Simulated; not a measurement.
# What each rung costs, and what it gives

Saddle point of C$_{2}$H$_{7}$BO, singlet (C₂H₇BO ([CH3][CH2][BH][OH]) → BHO ([BH][O]) + C₂H₆ (CC); bonds formed: C2–H5; bonds broken: B1–C2, O4–H5), PBE0-D4/def2-TZVP structure:

| atom | x (Å) | y (Å) | z (Å) |
| --- | --- | --- | --- |
| B1 | -0.5657 | 1.2246 | 0.6333 |
| C2 | 0.5884 | 0.1237 | -0.2119 |
| C3 | -0.0402 | -1.2601 | -0.1813 |
| O4 | -0.9812 | 2.1489 | -0.1576 |
| H5 | -0.1092 | 1.1966 | -0.6172 |
| H6 | -0.7299 | 0.8553 | 1.7626 |
| H7 | 1.0383 | 0.3163 | -1.2009 |
| H8 | 1.4156 | 0.2491 | 0.4918 |
| H9 | -0.4561 | -1.4827 | 0.8037 |
| H10 | 0.6920 | -2.0355 | -0.4153 |
| H11 | -0.8523 | -1.3362 | -0.9073 |

Barriers are electronic and count from the start structure reached by relaxing down the imaginary mode.

Computed with an electronic-structure code (basis: as named in each row); correlated methods freeze the cores. B3LYP uses VWN-RPA correlation. Extrapolation: Hartree–Fock as exp(−7.88 √X), correlation as X^−2.97.

Times are rough, for one single point on 4 threads of a shared host (Arm Neoverse V2).

The estimate by CCSD(T) at an estimated basis limit (MP2 extrapolated from triple and quadruple zeta, plus CCSD(T) − MP2 in triple zeta) is 62.23 kcal/mol.

```
      method       basis  time (s)  barrier (kcal/mol)  method less estimate
          HF      STO-3G   under 1              128.10                 65.87
      PBE-D4      STO-3G   under 1               78.82                 16.58
    B3LYP-D4       6-31G   under 1               67.94                  5.71
       SPW92    def2-SVP   under 1               50.15                -12.09
      PBE-D4    def2-SVP   under 1               52.67                 -9.56
     PBE0-D4    def2-SVP   under 1               59.05                 -3.19
       SPW92  def2-TZVPP   under 1               51.13                -11.11
      PBE-D4  def2-TZVPP         1               53.53                 -8.71
     BLYP-D4  def2-TZVPP         1               56.56                 -5.67
    B3LYP-D4  def2-TZVPP         1               61.17                 -1.06
    BHLYP-D4  def2-TZVPP         1               68.13                  5.90
     PBE0-D4  def2-TZVPP         1               59.48                 -2.75
CAM-B3LYP-D4  def2-TZVPP         1               62.95                  0.72
     CCSD(T)    def2-SVP         2               63.20                  0.96
     wB97M-V    def2-SVP         2               61.18                 -1.05
   r2SCAN-D4  def2-TZVPP         2               57.40                 -4.83
  r2SCAN0-D4  def2-TZVPP         2               61.64                 -0.59
      B2PLYP  def2-TZVPP         2               61.20                 -1.03
    PBE-QIDH  def2-TZVPP         2               62.12                 -0.12
  RPA on PBE  def2-TZVPP         3               61.54                 -0.70
     wB97X-V  def2-TZVPP         4               62.56                  0.33
     wB97M-V  def2-TZVPP         4               61.68                 -0.55
      B97M-V  def2-TZVPP         5               61.21                 -1.02
         MP2  def2-QZVPP        11               59.40                 -2.83
     CCSD(T)  def2-TZVPP        44               62.43                  0.19
```

All methods are single points on the PBE0-D4 structures.

T1 diagnostic: at most 0.016.

Labels in which every atom is bracketed show which atoms are joined, not bond orders.
